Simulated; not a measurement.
Values are calculated unless marked as measured or tabulated.
Species: neutral tantalum. Configuration: [Xe] 4f14 5d2 6s2 7s1 (not the ground configuration).

Code: a radial shooting solver on a logarithmic mesh with Libxc functionals. Model: Dirac Kohn-Sham, BLYP, spin-unpolarised, spherical densities, finite nucleus; open shells are shared between the two j in proportion to 2j + 1; Fermi nuclear charge, rms radius 5.3507 fm.

Energy parts (Ry):
| part | energy |
|---|---|
| total | -31248.7118 |
| kinetic | 35065.5381 |
| electron-nucleus | -77891.3979 |
| Hartree | 12213.1745 |
| exchange-correlation | -636.0266 |

Orbitals (lengths in bohr, moments of r in powers of bohr):
| orbital | occ. | eigenvalue (Ry) | <r^4> |
|---|---|---|---|
| 1s1/2 | 2 | -4944.041 | 6.209e-07 |
| 2s1/2 | 2 | -849.2990 | 0.00009340 |
| 2p1/2 | 2 | -811.8920 | 0.00005638 |
| 2p3/2 | 4 | -718.5094 | 0.00008121 |
| 3s1/2 | 2 | -194.8730 | 0.003465 |
| 3p1/2 | 2 | -178.2059 | 0.003065 |
| 3p3/2 | 4 | -158.1039 | 0.004017 |
| 3d3/2 | 4 | -129.8884 | 0.002742 |
| 3d5/2 | 6 | -125.5092 | 0.002978 |
| 4s1/2 | 2 | -40.06271 | 0.08228 |
| 4p1/2 | 2 | -33.18612 | 0.09036 |
| 4p3/2 | 4 | -28.55463 | 0.1188 |
| 4d3/2 | 4 | -17.23984 | 0.1556 |
| 4d5/2 | 6 | -16.38916 | 0.1698 |
| 5s1/2 | 2 | -5.79181 | 2.726 |
| 5p1/2 | 2 | -3.79216 | 4.325 |
| 5p3/2 | 4 | -3.14083 | 6.063 |
| 4f5/2 | 6 | -2.33115 | 0.6469 |
| 4f7/2 | 8 | -2.18535 | 0.7030 |
| 6s1/2 | 2 | -0.66133 | 165.2 |
| 5d3/2 | 0.8 | -0.65257 | 42.90 |
| 5d5/2 | 1.2 | -0.60173 | 49.80 |
| 6p1/2 | 0 | -0.32163 | 491.2 |
| 6p3/2 | 0 | -0.26881 | 721.8 |
| 7s1/2 | 1 | -0.09569 | 10210 |
| 6d3/2 | 0 | -0.02866 | 28190 |
| 6d5/2 | 0 | -0.02743 | 30400 |

The highest occupied level is 7s1/2 at -1.302 eV. The configuration is held as typed, so some empty levels lie below it. The density falls to 0.001 e/bohr^3 at r = 4.62 bohr.

The run behind this needed 0.28 s of wall time on one thread (processor not recorded).
